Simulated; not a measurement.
# A barrier at the coupled-cluster level

Start structure (C2H6BF, closed shell), relaxed at PBE0-D4/def2-TZVP:

```
atom    x (Å)    y (Å)    z (Å)
  B1   0.5277   0.1147  -0.1301
  F2   1.7979   0.3910  -0.4444
  C3  -0.5276   0.1665  -1.2815
  H4  -0.0924  -0.0150  -2.2663
  C5   0.2126  -0.2353   1.3598
  H6  -1.3670  -0.5130  -1.1195
  H7  -0.9526   1.1791  -1.3024
  H8   0.2602  -1.3275   1.4661
  H9  -0.7969   0.0551   1.6588
 H10   0.9379   0.1843   2.0596
```

The step: C₂H₆BF ([CH3][B]([CH3])[F]) → C₂H₅B ([CH2][B][CH3]) + HF; bonds formed: F2–H4; bonds broken: B1–F2, C3–H4. Computed with an electronic-structure code (basis: def2-TZVPP and def2-QZVPP); correlated methods freeze the cores. Extrapolation: Hartree–Fock as exp(−7.88 √X), correlation as X^−2.97. Energies below are by CCSD(T) at an estimated basis limit (MP2 extrapolated from triple and quadruple zeta, plus CCSD(T) − MP2 in triple zeta).

(1) What are the electronic barrier and the energy of the step, from the start structure to the end structure? (An estimate is asked for; the value comes from the calculation.)

T1 diagnostic: at most 0.014.

Answers

(1) Computed: Barrier 85.80 kcal/mol; step energy 72.88 kcal/mol (uphill); reverse barrier, their difference, 12.92 kcal/mol. Barrier and step energy count from the start structure, the reverse barrier from the end structure.

The saddle point: One imaginary mode of 753i cm⁻¹.
```json
{"pair": "F2–H4", "start (Å)": "2.66", "saddle (Å)": "1.06", "end (Å)": "0.95"}
{"pair": "B1–F2", "start (Å)": "1.34", "saddle (Å)": "1.78", "end (Å)": "3.08"}
{"pair": "C3–H4", "start (Å)": "1.09", "saddle (Å)": "1.65", "end (Å)": "1.98"}
```

Zero-point energy (harmonic, PBE0-D4): ZPE is 49.82 kcal/mol at the start and 46.21 kcal/mol at the saddle, so the barrier goes from 85.80 to 82.19 kcal/mol.

Labels in which every atom is bracketed show which atoms are joined, not bond orders.

For scale, one of the runs: CCSD(T)/def2-TZVPP, 208 basis functions, launched by `dft run in.yaml --threads 4 --pin off --events-out ev --progress --plain --max-ram 9574MiB`. Hardware: 4 CPU threads of an Intel Xeon Platinum 8375C, shared host. Wall time 24 s; peak host memory 3 GiB.
